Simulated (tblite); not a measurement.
C₇H₆FNSi.
SMILES: `N#C/C=C1C=C/C(=C\F)[SiH2]/1`

Level: GFN2-xTB in tblite, geometry and Hessian alike; calculated harmonic values, unscaled, isolated species. Errors from tens to a few hundred cm⁻¹ against measured bands are possible. Modes of hydrogen on silicon can be 10 to 20 % off.

Harmonic wavenumbers (cm⁻¹): 40.6, 79.5, 121.1, 160.8, 194.3, 252.1, 302.6, 324.9, 343.8, 434.6, 452.4, 502.4, 527.4, 554.3, 581.7, 614.2, 640.4, 701.5, 746.6, 763.9, 783.0, 800.9, 849.1, 898.3, 1039.7, 1053.6, 1101.9, 1154.2, 1181.3, 1260.2, 1262.8, 1334.2, 1555.8, 1603.3, 1652.6, 2294.7, 2295.9, 2349.3, 3019.0, 3073.8, 3085.0, 3093.5.

A = 3475, B = 571.6, C = 493.7 MHz; mass 151.025 u (most abundant isotopes); point group Cs, symmetry number 1.

**Question.** What is the zero-point energy?

**Answer.** ½Σν̃ = 22541 cm⁻¹ = 64.45 kcal/mol.

**Question.** Give the ideal-gas entropy at 298.15 K and 1 bar in the rigid-rotor, harmonic-oscillator model (classical rotation).

**Answer.** Translation 40.97, rotation 30.17, vibration 29.21: S = 100.4 cal/(mol K).

**Question.** And Cp and H(298.15 K) − H(0)?

**Answer.** Cp = 40.25 cal/(mol K), of which vibrations give 32.30 (their classical limit is 42 R = 83.5); H(298.15 K) − H(0) = 7.10 kcal/mol without the zero-point energy, 4.73 from vibrations.

**Question.** Which modes carry the vibrational entropy at 298.15 K?

**Answer.** 40.6 cm⁻¹: 5.23; 79.5 cm⁻¹: 3.90; 121.1 cm⁻¹: 3.08; 160.8 cm⁻¹: 2.54; 194.3 cm⁻¹: 2.19; 252.1 cm⁻¹: 1.72 cal/(mol K); the other 36 give 10.55 together.

**Question.** What must be added to the electronic energy to get the Gibbs energy at 298.15 K and 1 bar?

**Answer.** ZPE + [H(298.15 K) − H(0)] − T·S = 64.45 + 7.10 − 29.92 = 41.63 kcal/mol.

**Question.** How do the functions run with temperature in this model?

**Answer.** 
```json
{"T (K)": "100", "S (cal/(mol K))": "70.4", "Cp (cal/(mol K))": "18.1", "H − H(0) (kcal/mol)": "1.26", "G − H(0) (kcal/mol)": "-5.77", "ln q(vib)": "1.62"}
{"T (K)": "200", "S (cal/(mol K))": "86.5", "Cp (cal/(mol K))": "29.7", "H − H(0) (kcal/mol)": "3.65", "G − H(0) (kcal/mol)": "-13.64", "ln q(vib)": "4.11"}
{"T (K)": "300", "S (cal/(mol K))": "100.6", "Cp (cal/(mol K))": "40.4", "H − H(0) (kcal/mol)": "7.18", "G − H(0) (kcal/mol)": "-23.00", "ln q(vib)": "6.76"}
{"T (K)": "500", "S (cal/(mol K))": "125.2", "Cp (cal/(mol K))": "55.8", "H − H(0) (kcal/mol)": "16.93", "G − H(0) (kcal/mol)": "-45.66", "ln q(vib)": "12.08"}
{"T (K)": "800", "S (cal/(mol K))": "154.6", "Cp (cal/(mol K))": "68.9", "H − H(0) (kcal/mol)": "35.85", "G − H(0) (kcal/mol)": "-87.81", "ln q(vib)": "19.49"}
{"T (K)": "1000", "S (cal/(mol K))": "170.6", "Cp (cal/(mol K))": "74.2", "H − H(0) (kcal/mol)": "50.19", "G − H(0) (kcal/mol)": "-120.37", "ln q(vib)": "23.93"}
```

q(vib) and H(0) count from the zero-point level.

Hindered rotation and anharmonicity are outside this model.

Cost: the GFN2-xTB harmonic vibrations run behind this (16 atoms in its input) took 1.2 s (wall time) on one thread of Arm Neoverse N1. The host was shared with other jobs, which can slow a run.
